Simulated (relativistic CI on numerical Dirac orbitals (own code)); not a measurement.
Og XIX: computed level list

Calculated at this level of theory: Dirac-Coulomb-Breit CI, KLI orbitals optimised for each configuration, model QED (radiative potential, 1s self-energy scaled to tabulated hydrogen-like ionisation energies up to Z = 110 and extrapolated), unscaled Slater integrals (own radial code, finite nucleus).

CI space (outside the closed core [Xe] 4f14 5d10): 5f14.6s2.6p6, 5f14.6s2.6p5.6d, 5f14.6s2.6p5.6f, 5f14.6s.6p6.6d, 5f13.6s2.6p6.5g, 5f14.6s2.6p5.7s, 5f13.6s2.6p6.6d, 5f14.6s2.6p5.6g, 5f14.6s2.6p5.5g, 5f14.6s.6p6.6f, 5f14.6s2.6p5.7p. Double excitations out of closed p, d and f shells are left out; levels of such configurations are missing from the list, as are those of other unlisted configurations, and high levels can miss mixing partners.

| No. | Configuration | Term | J | E (eV) | % | Next component (%) |
| --- | --- | --- | --- | --- | --- | --- |
| 1 | 5f14.6s2.6p6 | 1S | 0 | 0.000 | 100 |  |
| 2 | 5f14.6s2.6p5.6d | 3P° | 0 | 64.985 | 100 |  |
| 3 | 5f14.6s2.6p5.6d | 3P° | 1 | 67.179 | 71 | 28 3D° |
| 4 | 5f14.6s2.6p5.6d | 3F° | 3 | 68.481 | 56 | 36 1F° |
| 5 | 5f14.6s2.6p5.6d | 3D° | 2 | 69.079 | 55 | 18 3F° |
| 6 | 5f14.6s2.6p5.6d | 3F° | 4 | 77.008 | 100 |  |
| 7 | 5f14.6s2.6p5.6d | 1D° | 2 | 78.121 | 49 | 41 3P° |
| 8 | 5f14.6s2.6p5.6d | 3D° | 3 | 80.449 | 69 | 30 1F° |
| 9 | 5f14.6s2.6p5.6d | 1P° | 1 | 86.421 | 58 | 25 3D° |
| 10 | 5f14.6s2.6p5.7s | 3P° | 2 | 114.648 | 100 |  |
| 11 | 5f14.6s2.6p5.7s | 1P° | 1 | 116.345 | 66 | 34 3P° |
| 12 | 5f14.6s2.6p5.7p | 3P | 1 | 137.149 | 49 | 32 3S |
| 13 | 5f14.6s2.6p5.7p | 3D | 2 | 137.545 | 50 | 34 1D |
| 14 | 5f14.6s2.6p5.5g | 3F° | 2 | 141.706 | 96 | 1 5f14.6s2.6p5.6d 3F° |
| 15 | 5f14.6s2.6p5.5g | 3H° | 5 | 142.824 | 34 | 24 1H° |
| 16 | 5f13.6s2.6p6.6d | 3P° | 2 | 142.872 | 66 | 26 3D° |
| 17 | 5f14.6s2.6p5.5g | 3F° | 3 | 143.195 | 69 | 13 3G° |
| 18 | 5f14.6s2.6p5.5g | 3H° | 6 | 143.523 | 98 | 2 5f13.6s2.6p6.6d 3H° |
| 19 | 5f13.6s2.6p6.6d | 3H° | 5 | 144.850 | 29 | 24 1H° |
| 20 | 5f14.6s2.6p5.5g | 3G° | 4 | 144.906 | 44 | 18 3F° |
| 21 | 5f13.6s2.6p6.6d | 3F° | 3 | 145.253 | 35 | 34 3D° |
| 22 | 5f14.6s2.6p5.5g | 1G° | 4 | 145.513 | 59 | 24 3F° |
| 23 | 5f13.6s2.6p6.6d | 3G° | 4 | 146.064 | 30 | 18 5f14.6s2.6p5.5g 3G° |
| 24 | 5f14.6s2.6p5.5g | 1F° | 3 | 146.297 | 56 | 36 3G° |
| 25 | 5f14.6s2.6p5.5g | 3G° | 5 | 146.488 | 70 | 21 1H° |
| 26 | 5f13.6s2.6p6.6d | 3P° | 1 | 153.249 | 61 | 39 3D° |
| 27 | 5f13.6s2.6p6.6d | 3H° | 4 | 153.726 | 86 | 7 1G° |
| 28 | 5f13.6s2.6p6.6d | 3F° | 2 | 153.813 | 53 | 15 3D° |
| 29 | 5f13.6s2.6p6.6d | 3H° | 6 | 154.172 | 98 | 2 5f14.6s2.6p5.5g 3H° |
| 30 | 5f13.6s2.6p6.6d | 1D° | 2 | 154.558 | 78 | 12 3P° |

Energies count from the lowest computed level; ° marks odd parity.

The mean weight of the leading LS term, summed over parents, in these 30 levels is 66 %, and that of the leading jj configuration (from the same eigenvectors) 85 %, so jj coupling describes them better and the LS labels are nominal.

At this charge energies of transitions that change n are usually good to better than 1 %, and those within a shell (Δn = 0) to a few per cent.

LS names give the leading component of a level, which can be under half, so a name can repeat, a term be missing and a line seem to break the LS rules.

Cost: the calculation behind this took 2.2 s on one thread of Arm Neoverse N1. The host was shared, so the time is rough.
